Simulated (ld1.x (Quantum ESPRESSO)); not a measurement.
Plane-wave convergence, TM potential for Fm

```
Element                 : Fm
Generator               : ld1.x (Quantum ESPRESSO) 7.5
Type                    : norm-conserving Troullier–Martins (Kleinman–Bylander form)
Functional              : PBE
Relativity              : fully relativistic
Frozen core             : [Rn]
Valence charge          : 14
Reference configuration : 5f12 6d0 7s2 7p0
Partial waves           : 7s (bound): rc 2.35 bohr; 7p (bound, empty): rc 3.85 bohr; 6d (bound, empty): rc 2.90 bohr; 5f (bound): rc 1.25 bohr
Local potential         : all-electron potential smoothed inside 3.50 bohr (lloc = -1)
Core correction         : a·sin(br)/r model core inside 0.70 bohr
```

Open shells are filled in proportion to 2j + 1 (rel_dist='average').

The pseudo-atom Hamiltonian at the reference potential is diagonalised in spherical Bessel functions j_l(qr) that vanish at 20 bohr, with q² up to the cutoff. All-electron valence levels (Ry): 7s -0.2988, 7p1/2 -0.0947, 7p3/2 -0.0524, 6d3/2 -0.0559, 6d5/2 -0.0290, 5f5/2 -0.4352, 5f7/2 -0.2915.

**Question.** How do the lowest levels (Ry) of each channel move with the cutoff, and are there ghosts?

**Answer.**

```tsv
cutoff (Ry)	s #1	s #2	p1/2 #1	p3/2 #1	p3/2 #2	d3/2 #1	d5/2 #1	f5/2 #1	f5/2 #2	f7/2 #1	f7/2 #2	Σ f·Δε (mRy)
8	-0.2808	0.0049	-0.0946	-0.0521	0.0612	-0.0371	-0.0204	0.0995	0.2136	0.0995	0.2136	5467.0
21	-0.2977	0.0018	-0.0947	-0.0522	0.0612	-0.0559	-0.0289	0.0995	0.2135	0.0995	0.2135	5433.2
50	-0.2987	0.0016	-0.0947	-0.0522	0.0612	-0.0559	-0.0289	0.0995	0.2134	0.0995	0.2134	5431.1
90	-0.2988	0.0015	-0.0947	-0.0522	0.0612	-0.0559	-0.0289	-0.0546	0.0998	0.0210	0.1000	4100.6
180	-0.2988	0.0015	-0.0947	-0.0522	0.0612	-0.0559	-0.0289	-0.4349	0.0996	-0.2914	0.0996	2.7
350	-0.2988	0.0015	-0.0947	-0.0522	0.0612	-0.0559	-0.0289	-0.4351	0.0996	-0.2916	0.0996	0.1
400	-0.2988	0.0015	-0.0947	-0.0522	0.0612	-0.0559	-0.0289	-0.4351	0.0996	-0.2916	0.0996	0.0
```

Result: no extra level below or beside the all-electron valence levels (s, p1/2, p3/2, d3/2, d5/2, f5/2, f7/2 tested); 10 mRy is reached at 180 Ry and 1 mRy at 260 Ry.

Its largest configuration-test error is -5339 meV.

Run time: the run behind this took 3.1 s (wall time) on one thread (processor not recorded).
